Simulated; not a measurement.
The radon ion Rn2+ inside a hard spherical wall (all orbitals vanish at R), configuration held at [Hg] 6p4 and not refilled when levels cross. All-electron calculation, scalar-relativistic Kohn-Sham, LDA (Slater exchange, Perdew-Wang correlation), spin-polarised, spherical densities, finite nucleus; open shells are filled with parallel spins first (spin-orbit coupling, left out, can overturn this in heavy ions); Fermi nuclear charge, rms radius 5.6915 fm. Program: a radial shooting solver on a logarithmic mesh with Libxc functionals. Eigenvalues in eV for spin up, with the zero of energy where the potential of the charges vanishes at infinity; a dash marks a level that is unbound or too diffuse for the functional's potential to be trusted. A positive occupied level is held by the wall or, in an anion where self-interaction has pushed it up, behind a barrier. The pressure on the wall is -dE/dV.

R (bohr)  E (hartree)  kinetic (hartree)    e(5p)    e(5d)    e(6s)    e(6p)  e(7s, empty)  e(6d, empty)  pressure (GPa)
free      -23534.0138          26958.796  -147.85  -66.336  -41.329  -25.748       -11.900       -11.133               0
15        -23534.0138          26958.796  -147.85  -66.336  -41.329  -25.748       -11.900       -11.133        < 0.0001
12        -23534.0138          26958.796  -147.85  -66.336  -41.329  -25.748       -11.900       -11.133        < 0.0001
6         -23534.0106          26958.835  -147.74  -66.230  -41.243  -25.654       -10.241       -10.450           0.456
3         -23532.3447          26967.978  -136.46  -55.666  -30.443  -10.428        49.203        18.884             913
2.5       -23529.0495          26982.872  -125.25  -45.100  -15.053   10.944        110.72        51.425            4220
2         -23517.4072          27030.212  -100.29  -19.478   31.693   71.764        256.82        132.08           25100

Run times: 7 timed runs behind this took 0.28 to 0.33 s of wall time each (median 0.3 s), on one thread (processor not recorded).
